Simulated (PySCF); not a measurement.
A side-by-side comparison of computed properties.

First species: C5H12N2Si.
SMILES with atom numbers: `[CH2:1]1[CH2:2][N:3]([CH:4]2[CH2:5][CH2:6]2)[SiH2:7][NH:8]1` (hydrogens: H9, H10 on C1; H11, H12 on C2; H13 on C4; H14, H15 on C5; H16, H17 on C6; H18, H19 on Si7; H20 on N8)

Second species: C6H4BrF.
Z-matrix (Å and degrees, PBE0-D3(BJ)/def2-SVP geometry), rows numbered from 1:
```
F 
C   1  1.3249
C   2  1.3896  1  119.36
C   3  1.3925  2  119.58  1   179.81
C   4  1.3942  3  120.10  2     0.02
C   5  1.3932  4  120.09  3     0.10
C   6  1.3941  5  120.08  4    -0.09
Br  7  1.8774  2  119.53  1     0.17
H   3  1.0918  2  118.46  1    -0.16
H   4  1.0920  3  119.60  2  -179.94
H   5  1.0918  4  120.36  3  -179.89
H   6  1.0913  5  120.87  4  -179.99
```

Levels: wB97X-D/def2-SVPD for HOMO energy, LUMO energy, HOMO–LUMO gap and static isotropic polarisability; TDDFT wB97X-D/def2-SVPD for lowest singlet excitation; TDA wB97X-D/def2-SVPD for lowest triplet excitation (Tamm–Dancoff); ΔSCF wB97X-D/def2-SVPD for vertical ionisation energy. Geometries: PBE0-D3(BJ)/def2-SVP. Each structure is a single optimised conformer of the isolated species, non-relativistic unless stated. Electronic properties by PySCF.

(1) Which has the higher HOMO–LUMO gap?

(2) Which has the higher LUMO energy?

(3) Which of the two has the higher vertical ionisation energy, and by how much?

(4) Which of the two has the higher HOMO energy, and by how much?

(5) Which has the higher S1 energy?

(6) Which of the two has the higher T1 energy, and by how much?

(7) Which has the higher static isotropic polarisability?

## Answers

(1) The first: 10.09 eV against 9.78 eV, a difference of 0.31 eV.

(2) The first: 2.13 eV against 0.79 eV, a difference of 1.34 eV.

(3) The second: 9.15 eV against 7.96 eV, a difference of 1.19 eV.

(4) The first: -7.96 eV against -8.99 eV, a difference of 1.03 eV.

(5) The first: 5.92 eV against 5.28 eV, a difference of 0.64 eV.

(6) The first: 5.78 eV against 4.09 eV, a difference of 1.69 eV.

(7) The first: 95.5 au against 90.1 au, a difference of 5.4 au.

On the first: The ΔSCF ionisation energy equals −ε(HOMO) to 0.01 eV. The principal polarisabilities are 82.4, 98.0 and 106.2 au; their mean is the isotropic value.

On the second: The 10 singlets span 5.28 to 7.53 eV, and their oscillator strengths add up to 1.09. The polarisability is 13.34 Å³ as a volume (1 au = 0.148185 Å³), or 1.07 au for each of the 84 electrons. Relativistic effects, spin–orbit coupling among them, are left out although an element past zinc is present.

Of two timed runs behind this (TDDFT wB97X-D/def2-SVPD; inputs of 12 to 20 atoms), the shorter needed 2.8 min of wall time and the longer 10 min, on one thread of Intel Xeon at 2.5 GHz (where recorded). Some hosts were shared with other jobs, which can slow a run.
